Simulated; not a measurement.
Two isomers of C2H9SbSi: A = `[CH3][Sb]([CH3])[SiH3]`, B = `C[SiH2][CH2][SbH2]`.

Gas-phase electronic energies from the program, PBE0-D4/def2-TZVP geometries. CBS: MP2 limit from def2 TZ/QZ plus the TZ coupled-cluster correction, frozen cores. Functionals use def2-TZVPP. Elements past krypton have def2 core potentials. For Sb outer-core shells are correlated without core-valence functions, which leaves a few kJ/mol of doubt a bond. Each species was taken in one conformer, which may not be the lowest.

A:

Z-matrix (Å, degrees):
```
C
Sb 1 2.166
H 1 1.090 2 110.7
H 1 1.090 2 108.6 3 120.3
H 1 1.090 2 109.5 3 -121.0
C 2 2.166 1 95.1 3 -45.6
Si 2 2.570 1 93.2 3 47.9
H 6 1.090 2 108.6 1 -74.8
H 6 1.090 2 110.7 1 45.5
H 6 1.090 2 109.5 1 166.5
H 7 1.489 2 110.7 1 72.1
H 7 1.489 2 110.7 1 -167.9
H 7 1.491 2 110.5 1 -47.9
```

B:

Z-matrix (Å, degrees):
```
C
Si 1 1.872
H 1 1.093 2 110.9
H 1 1.093 2 111.5 3 120.6
H 1 1.093 2 110.6 3 -119.6
C 2 1.868 1 111.5 3 -58.2
H 2 1.489 1 109.9 3 -178.8
H 2 1.493 1 108.9 3 63.3
Sb 6 2.173 2 113.0 1 -52.2
H 6 1.093 2 110.6 1 67.2
H 6 1.091 2 110.3 1 -173.4
H 9 1.710 6 94.9 2 -125.0
H 9 1.713 6 94.4 2 -33.7
```

Question: Which is lower in electronic energy at CCSD(T)/CBS, and by how much? (Estimate.)

Answer: Computed: A, by 2.8 kcal/mol.

Question: Give E(B) − E(A) in kcal/mol with CCSD(T)/def2-TZVPP, CCSD(T)/def2-SVP, LDA (SPW92), PBE-D4, PBE0-D4, ωB97M-V, B2PLYP. (Estimate.)

Answer: Computed: CCSD(T)/def2-TZVPP 1.3, CCSD(T)/def2-SVP 0.8, LDA (SPW92) 0.5, PBE-D4 3.3, PBE0-D4 2.3, ωB97M-V 0.4, B2PLYP 2.2. None reverses the order clearly.

Question: Does the order hold for the free energy at 298.15 K (harmonic terms from PBE0-D4)? (Best estimate.)

Answer: The calculation gave: Yes: G(B) − G(A) = +1.1 kcal/mol, for one conformer each. Modes under 60 cm⁻¹, often nearly free rotors, make the harmonic entropy too high.

Largest T1 diagnostic: 0.012.

Leaving LDA and LC-ωPBE aside and taking each functional with its dispersion term where it has one, the values, not all of them listed here, spread over 4.8 kcal/mol, from B97M-V to PBE-D4. LDA lies −3.0 kcal/mol from PBE without D4. At CCSD(T), def2-SVP lies −2.1 kcal/mol from the extrapolated value and def2-TZVPP −1.6 kcal/mol.

Wall-clock times of runs on species here (13 atoms): LC-wPBE/def2-TZVPP single point, 2.5 s; PBE0-D4/def2-TZVPP single point (2 runs), 2.8 to 6.5 s each; CCSD(T)/def2-SVP single point (2 runs), 5.5 to 15 s each; wB97M-V/def2-TZVPP single point (2 runs), 9 to 25 s each; PBE0-D4/def2-TZVP relaxation (2 runs), 39 to 96 s each; CCSD(T)/def2-TZVPP single point (2 runs), 2.8 to 9.3 min each. They ran on 4 threads of Intel Xeon Platinum 8488C (where recorded). Some hosts were shared, and the program was a development build.
